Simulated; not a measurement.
Question: Species: Fr. Configuration: [Rn] 7s1. All-electron calculation, Dirac Kohn-Sham, PBE, spin-unpolarised, spherical densities, finite nucleus; Fermi nuclear charge, rms radius 5.6951 fm. Program: a radial shooting solver on a logarithmic mesh with Libxc functionals. Some entries of the table are withheld. Estimate them.

orbital  occ.  eigenvalue (hartree)  <r^2> (bohr^2)
1s1/2       2             -3715.380       0.0003058
2s1/2       2             -679.0569        0.004546
2p1/2       2             -654.0154        0.003165
2p3/2       4             -547.1208        0.004337
3s1/2       2                   (1)         0.02940
3p1/2       2             -156.0087         0.02654
3p3/2       4             -131.7543         0.03276
3d3/2       4             -113.0676         0.02477
3d5/2       6             -108.0126         0.02644
4s1/2       2             -40.50349          0.1385
4p1/2       2             -35.41296          0.1392
4p3/2       4             -29.27763          0.1684
4d3/2       4             -21.02124          0.1710
4d5/2       6             -19.87951          0.1807
4f5/2       6              -9.08730          0.1839
4f7/2       8              -8.80731          0.1891
5s1/2       2              -8.10319          0.6308
5p1/2       2              -6.23206             (2)
5p3/2       4              -4.91825             (3)
5d3/2       4              -2.21292           1.180
5d5/2       6              -2.03054           1.259
6s1/2       2              -1.03694             (4)
6p1/2       2              -0.57170           4.790
6p3/2       4              -0.40459           6.299
7s1/2       1              -0.07975           34.82

Answer: 
(1) 3s1/2 eigenvalue (hartree): -167.4709
(2) 5p1/2 <r^2> (bohr^2): 0.7005
(3) 5p3/2 <r^2> (bohr^2): 0.8545
(4) 6s1/2 <r^2> (bohr^2): 3.505

The calculation behind this took 0.24 s of wall time on one thread of Arm Neoverse N1. The host was shared, so the time is rough.
